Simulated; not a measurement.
The palladium ion Pd3+, 43 electrons, occupied as [Ar] 3d10 4s2 4p4 4d7 5p2 (not the ground configuration).

All-electron calculation, scalar-relativistic Kohn-Sham, LDA (Slater exchange, Perdew-Wang correlation), spin-polarised, spherical densities, finite nucleus; open shells are filled with parallel spins first (spin-orbit coupling, left out, can overturn this in heavy ions); Fermi nuclear charge, rms radius 4.5318 fm. Program: a radial shooting solver on a logarithmic mesh with Libxc functionals.

Energy parts (eV):
total: -136969.505
kinetic: 142036.029
electron-nucleus: -328673.605
Hartree: 53395.189
exchange-correlation: -3727.117

Orbitals (lengths in bohr, moments of r in powers of bohr; r(max) is where P^2 peaks; r(90%) holds 90 % of the orbital's charge):
orbital,occ.,eigenvalue (eV),<r>,<r^2>,r(90%),r(max)
1s up,1,-24198.36,0.03188,0.001374,0.0572,0.02068
1s down,1,-24197.74,0.03188,0.001374,0.0572,0.02068
2s up,1,-3587.016,0.1385,0.02260,0.214,0.1169
2s down,1,-3585.934,0.1385,0.02260,0.214,0.1169
2p up,3,-3224.854,0.1207,0.01778,0.196,0.09340
2p down,3,-3223.766,0.1207,0.01778,0.196,0.09340
3s up,1,-696.4451,0.3799,0.1651,0.560,0.3421
3s down,1,-695.2962,0.3796,0.1649,0.559,0.3422
3p up,3,-577.3755,0.3790,0.1669,0.571,0.3350
3p down,3,-576.1233,0.3787,0.1666,0.570,0.3351
3d up,5,-387.6020,0.3576,0.1526,0.567,0.2817
3d down,5,-386.1826,0.3571,0.1520,0.566,0.2818
4s up,1,-143.8635,0.9217,0.9596,1.33,0.8423
4s down,1,-138.6792,0.9223,0.9618,1.33,0.8407
4p up,3,-108.4627,0.9957,1.129,1.46,0.8935
4p down,1,-103.3367,0.9986,1.137,1.47,0.8926
4d up,5,-56.2929,1.204,1.691,1.83,1.016
4d down,2,-51.5406,1.219,1.739,1.86,1.020
5p up,2,-29.0047,2.518,7.097,3.60,2.298
5p down,0,-26.2965,2.598,7.580,3.74,2.342

The highest occupied level is 5p up at -29.005 eV. The electron density at the nucleus is 1.354e+05 e/bohr^3 (large components only).

Time and hardware: the calculation behind this took 0.19 s on one thread (processor not recorded).
